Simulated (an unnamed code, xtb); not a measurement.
One start relaxed at several levels (xtb for GFN2-xTB, else the unnamed code in def2-TZVPD; the unnamed code runs restricted): [GeHF4]−, start shape: trigonal bipyramidal, trans F/F.

```xyz
6

Ge     0.0365    -0.0222     0.0048
F      0.5790     1.1279     1.2153
F     -0.5061    -1.1723    -1.2058
F     -0.0562     1.2694    -1.1808
F     -1.3611    -0.4061     0.9958
H      1.3078    -0.7967     0.1707
```
Charge -1, spin multiplicity 1.

Bonds are judged by distance (1.2 times the sum of covalent radii, 1.32 for bridging hydrogen, 1.5 where pieces are held stiffly; atoms across a flat four-ring of two O, N, S or halogen bridges, and doubly bridged s-block atoms, are not joined).

```csv
level,first stationary point,lowering from it (kcal/mol),final structure,point group,F–Ge bonds (Å),Ge–H bonds (Å),lowest mode (cm⁻¹),"rough cost (core-s, shared machine)"
GFN2-xTB,minimum,0.0,"same bonds, distorted trigonal bipyramidal, trans F/F",C2v,1.779 to 1.825,1.494,41,-
PBE,minimum,0.0,"same bonds, trigonal bipyramidal, trans F/F",C2v,1.784 to 1.846,1.558,115,100
B3LYP (VWN5),minimum,0.0,"same bonds, trigonal bipyramidal, trans F/F",C2v,[?],[?],[?],200
```

Question: Estimate the withheld B3LYP (VWN5) entries.

Answer: 
- B3LYP (VWN5), F–Ge bonds (Å): 1.768 to 1.831
- B3LYP (VWN5), Ge–H bonds (Å): 1.545
- B3LYP (VWN5), lowest mode (cm⁻¹): 121
